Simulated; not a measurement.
Calculation: frozen-core CCSD(T)/cc-pVTZ // ωB97X-D3(BJ)/def2-TZVP.

Input:
```yaml
crystal:
  periodic: [false, false, false]
  atoms:
    - { symbol: Br, position_ang: [-1.556287, -0.977466, -0.400122] }
    - { symbol: C, position_ang: [-0.000967, 0.005877, 0.128498] }
    - { symbol: Br, position_ang: [-0.059381, 1.804778, -0.52396] }
    - { symbol: Br, position_ang: [1.604258, -0.881779, -0.419681] }
    - { symbol: H, position_ang: [0.004457, 0.051053, 1.20963] }
basis:
  gaussian: { orbitals: cc-pVTZ }
correlation:
  method: ccsd_t
```

Output:

```
Functional definition: HF
1100 factors; integrals over basis functions are off by at most 1.2e-3 eV
mean field evaluation 1: about -211044.7365 eV, gradient 2.3e1 eV
mean field evaluation 2: about -211044.9272 eV, gradient 2.3e1 eV
mean field evaluation 4: about -211046.7099 eV, gradient 2.6e0 eV
mean field evaluation 8: about -211046.7663 eV, gradient 1.6e-1 eV
mean field evaluation 16: about -211045.5462 eV, gradient 2.1e1 eV
mean field -211046.76647499 eV, -7755.8256153195 hartree, gradient 9.7e-6 eV, S^2 0.000000; 0 other end points of the search recorded, 0 dependent functions left out
28 core orbitals not correlated
reference -211046.76647499 eV, -7755.8256153195 hartree; 28, 28 occupied and 117, 117 virtual orbitals, 1100 factors
second order -23.16465905 eV of doubles, -0.00000000 eV of singles
cycle   1  -23.12332720 eV  change    4.1e-2 eV  update   1.1e-1
cycle   2  -23.71097701 eV  change   -5.9e-1 eV  update   3.0e-2
cycle   3  -23.81441589 eV  change   -1.0e-1 eV  update   1.3e-2
cycle   4  -23.80398284 eV  change    1.0e-2 eV  update   3.0e-3
cycle   5  -23.80408353 eV  change   -1.0e-4 eV  update   1.3e-3
cycle   6  -23.80431809 eV  change   -2.3e-4 eV  update   3.9e-4
cycle   7  -23.80411308 eV  change    2.1e-4 eV  update   1.8e-4
cycle   8  -23.80406587 eV  change    4.7e-5 eV  update   4.3e-5
perturbative correction -1.02887317 eV, -0.0378103916 hartree
Total energy: -211071.59941403 eV, -7756.7382089970 hartree
```

Cost: very roughly 5 core-minutes.
